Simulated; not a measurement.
The numbers below are computed, except where a source is named.
Ra61+, configuration [Ar] 3d9.

Code: a radial shooting solver on a logarithmic mesh with Libxc functionals. Model: Dirac Kohn-Sham, exchange-only PBE, spin-unpolarised, spherical densities, finite nucleus; open shells fill j = l - 1/2 first; Fermi nuclear charge, rms radius 5.7211 fm.

Energy parts (eV):
part                   energy
total              -591324.39
kinetic             721192.32
electron-nucleus  -1393813.98
Hartree              89242.50
exchange             -7945.22

Orbitals (lengths in bohr, moments of r in powers of bohr; <r^-3> diverges for s and p1/2; r(90%) holds 90 % of the orbital's charge):
| orbital | occ. | eigenvalue (eV) | <r> | r(90%) | <r^-3> |
|---|---|---|---|---|---|
| 1s1/2 | 2 | -107818.3 | 0.01457 | 0.0269 | - |
| 2s1/2 | 2 | -22896.05 | 0.06028 | 0.0950 | - |
| 2p1/2 | 2 | -22226.27 | 0.04904 | 0.0826 | - |
| 2p3/2 | 4 | -19129.52 | 0.05865 | 0.0952 | 30320 |
| 3s1/2 | 2 | -8298.248 | 0.1534 | 0.225 | - |
| 3p1/2 | 2 | -8005.391 | 0.1440 | 0.217 | - |
| 3p3/2 | 4 | -7257.348 | 0.1598 | 0.238 | 7892 |
| 3d3/2 | 4 | -6804.623 | 0.1375 | 0.212 | 1406 |
| 3d5/2 | 5 | -6645.470 | 0.1423 | 0.218 | 1111 |

The highest occupied level is 3d5/2 at -6645.5 eV. The density falls to 0.001 e/bohr^3 at r = 0.53 bohr. The electron density at the nucleus is 4.396e+06 e/bohr^3. For comparison, the ionisation energy in NIST's Atomic Spectra Database is 6718 eV (theoretical). In exact Kohn-Sham theory the highest level is minus the ionisation energy, but local and semilocal functionals leave it too shallow, through self-interaction and a potential that decays too fast; potentials with the right tail come closer.

Beside tabulated values, note that spin-unpolarised runs miss the spin-polarisation part of the exchange energy of open shells.

The run behind this needed 0.06 s (wall time) on one thread (processor not recorded).
